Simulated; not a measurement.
Two isomers of CH10BNSi2: A = `B[SiH2][SiH](C)N`, B = `CN([SiH3])B[SiH3]`.

Calculated with an electronic-structure code (gas phase, PBE0-D4/def2-TZVP geometries, no zero-point term in ΔE). CCSD(T)/CBS adds triple-zeta CCSD(T) − MP2 to the extrapolated MP2 energy (def2 sets, frozen cores). DFT in def2-TZVPP. Each species was taken in one conformer, which may not be the lowest.

A:

```xyz
15

B    -0.446    0.067    2.342
Si    0.227   -1.353    1.141
Si    0.364   -0.233   -0.958
C    -1.288    0.536   -1.367
N     1.599    0.972   -1.041
H     0.298    0.873    2.823
H    -1.620    0.241    2.501
H    -0.682   -2.526    0.992
H     1.599   -1.843    1.460
H     0.737   -1.266   -1.966
H    -2.087   -0.207   -1.307
H    -1.530    1.339   -0.666
H    -1.276    0.955   -2.376
H     2.555    0.671   -1.144
H     1.552    1.775   -0.434
```

B:

Z-matrix (Å, degrees):
```
C
N 1 1.461
H 1 1.090 2 109.7
H 1 1.095 2 111.0 3 -120.0
H 1 1.095 2 111.0 3 120.0
Si 2 1.753 1 114.6 3 -179.4
B 2 1.397 1 121.4 3 0.6
H 6 1.487 2 109.2 1 -58.7
H 6 1.479 2 109.3 1 -179.7
H 6 1.487 2 109.2 1 59.3
Si 7 2.029 2 124.9 1 179.9
H 7 1.204 2 116.7 1 -0.1
H 11 1.493 7 112.6 2 -60.5
H 11 1.490 7 110.1 2 179.9
H 11 1.493 7 112.6 2 60.4
```

Which isomer does CCSD(T)/CBS put lower? Give the gap. (Best estimate.)

Computed: B, by 60.1 kJ/mol.

Give E(B) − E(A) in kJ/mol with PBE-D4, ωB97M-V, PBE0-D4, B2PLYP, CCSD/def2-TZVPP, r2SCAN-D4, CCSD(T)/def2-TZVPP. (Estimate.)

The calculation gave: PBE-D4 -48.5, ωB97M-V -63.5, PBE0-D4 -50.5, B2PLYP -63.9, CCSD/def2-TZVPP -65.0, r2SCAN-D4 -48.8, CCSD(T)/def2-TZVPP -66.2. None reverses the order clearly.

Largest T1 diagnostic: 0.014.

Wall times of runs on species here (15 atoms): PBE-D4/def2-TZVPP single point (2 runs), 1.4 s each; PBE0-D4/def2-TZVPP single point (2 runs), 1.6 s each; r2SCAN-D4/def2-TZVPP single point (2 runs), 2.1 to 2.2 s each; wB97M-V/def2-TZVPP single point (2 runs), 5.5 s each; PBE0-D4/def2-TZVP relaxation (2 runs), 13 to 22 s each; CCSD(T)/def2-TZVPP single point (2 runs), 3.8 to 4.3 min each. They ran on 4 threads of AMD EPYC 9R45. The hosts were shared with other jobs. The program was a development build.
